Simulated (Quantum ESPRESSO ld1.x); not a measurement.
ld1.x (Quantum ESPRESSO 7.5) input

```
 &input
    zed=94.0,
    iswitch=1,
    rel=2,
    dft='BLYP',
    config='[Rn] 5f5.5 7p1',
    rel_dist='average',
    verbosity='high',
    lsmall=.true.,
    prefix='ld1',
    max_out_wfc=37,
    file_charge='ld1.rho',
 /
```

Command: `OMP_NUM_THREADS=1 ld1.x < ld1.in > ld1.out`

Output (excerpt):

```
     Program LD1 v.7.5 starts

     --------------------------- All-electron run ----------------------------

     dirac relativistic calculation

     atomic number is 94.00
     dft =BLYP   lsd =0 sic =0 latt =0  beta=0.20 tr2=1.0E-14
     Exchange-correlation= BLYP
                           (   1   3   1   3   0   0   0)
     mesh =2145 r(mesh) = 100.35413 a.u. xmin = -8.00 dx = 0.00800
     1 Ry =  13.60569312 eV, c = 137.03599908

     n l j   nl                  e(Ry)          e(Ha)          e(eV)
     Spin orbit split results
     1 0 0.5 1S 1( 2.00)   -8976.125335832   -4488.062667916-122126.4067529
     2 0 0.5 2S 1( 2.00)   -1690.759681119    -845.379840560 -23003.9573660
     2 1 0.5 2P 1( 2.00)   -1630.983002629    -815.491501315 -22190.6542226
     2 1 1.5 2P 1( 4.00)   -1317.431153835    -658.715576917 -17924.5639897
     3 0 0.5 3S 1( 2.00)    -430.354614852    -215.177307426  -5855.2728237
     3 1 0.5 3P 1( 2.00)    -403.287517076    -201.643758538  -5487.0061977
     3 1 1.5 3P 1( 4.00)    -330.624082574    -165.312041287  -4498.3698066
     4 0 0.5 4S 1( 2.00)    -111.649365129     -55.824682565  -1519.0669993
     4 1 0.5 4P 1( 2.00)     -99.398077352     -49.699038676  -1352.3797375
     4 1 1.5 4P 1( 4.00)     -80.246045436     -40.123022718  -1091.8030685
     3 2 1.5 3D 1( 4.00)    -288.331319165    -144.165659583  -3922.9474463
     3 2 2.5 3D 1( 6.00)    -273.779841773    -136.889920886  -3724.9645104
     5 0 0.5 5S 1( 2.00)     -25.678437159     -12.839218579   -349.3729359
     5 1 0.5 5P 1( 2.00)     -20.849446601     -10.424723301   -283.6711722
     5 1 1.5 5P 1( 4.00)     -16.190926817      -8.095463408   -220.2887816
     4 2 1.5 4D 1( 4.00)     -60.910958230     -30.455479115   -828.7358055
     4 2 2.5 4D 1( 6.00)     -57.416575354     -28.708287677   -781.1923044
     6 0 0.5 6S 1( 2.00)      -4.543811225      -2.271905613    -61.8217011
     5 2 1.5 5D 1( 4.00)      -9.153853721      -4.576926861   -124.5445246
     5 2 2.5 5D 1( 6.00)      -8.461406519      -4.230703260   -115.1233005
     4 3 2.5 4F 1( 6.00)     -31.975859512     -15.987929756   -435.0537319
     4 3 3.5 4F 1( 8.00)     -31.048238814     -15.524119407   -422.4328093
     6 1 0.5 6P 1( 2.00)      -3.141822331      -1.570911165    -42.7466705
     6 1 1.5 6P 1( 4.00)      -2.390560323      -1.195280161    -32.5252301
     5 3 2.5 5F 1( 2.36)      -1.134573263      -0.567286631    -15.4366556
     5 3 3.5 5F 1( 3.14)      -1.055522247      -0.527761123    -14.3611118
     7 1 0.5 7P 1( 0.33)      -0.700000338      -0.350000169     -9.5239898
     7 1 1.5 7P 1( 0.67)      -0.606039263      -0.303019632     -8.2455842
     Averaged results
     1 0     1S 1( 2.00)   -8976.125335832   -4488.062667916-122126.4067529
     2 0     2S 1( 2.00)   -1690.759681119    -845.379840560 -23003.9573660
     2 1     2P 1( 6.00)   -1421.948436766    -710.974218383 -19346.5940674
     3 0     3S 1( 2.00)    -430.354614852    -215.177307426  -5855.2728237
     3 1     3P 1( 6.00)    -354.845227408    -177.422613704  -4827.9152703
     4 0     4S 1( 2.00)    -111.649365129     -55.824682565  -1519.0669993
     4 1     4P 1( 6.00)     -86.630056074     -43.315028037  -1178.6619582
     3 2     3D 1(10.00)    -279.600432730    -139.800216365  -3804.1576848
     5 0     5S 1( 2.00)     -25.678437159     -12.839218579   -349.3729359
     5 1     5P 1( 6.00)     -17.743766745      -8.871883372   -241.4162452
     4 2     4D 1(10.00)     -58.814328504     -29.407164252   -800.2097049
     6 0     6S 1( 2.00)      -4.543811225      -2.271905613    -61.8217011
     5 2     5D 1(10.00)      -8.738385400      -4.369192700   -118.8917901
     4 3     4F 1(14.00)     -31.445790542     -15.722895271   -427.8417761
     6 1     6P 1( 6.00)      -2.640980992      -1.320490496    -35.9323769
     5 3     5F 1( 5.50)      -1.089401254      -0.544700627    -14.8220591
     7 1     7P 1( 1.00)      -0.637359622      -0.318679811     -8.6717194

     final scf error:  8.0E-15 reached in  41 iterations

     Etot =  -59385.546891 Ry,  -29692.773446 Ha, -807981.526942 eV

     Ekin =   73806.587914 Ry,   36903.293957 Ha, 1004189.785618 eV
     Encl = -154185.262310 Ry,  -77092.631155 Ha,-2097797.363074 eV
     Eh   =   21991.979759 Ry,   10995.989880 Ha,  299216.127771 eV
     Exc  =    -998.852255 Ry,    -499.426128 Ha,  -13590.077258 eV
```

Run on one thread of a shared host, so times are rough (Intel(R) Xeon(R) Processor @ 2.60GHz): 0.94 s of CPU time, 0.97 s wall, 41 iterations on 2145 mesh points.
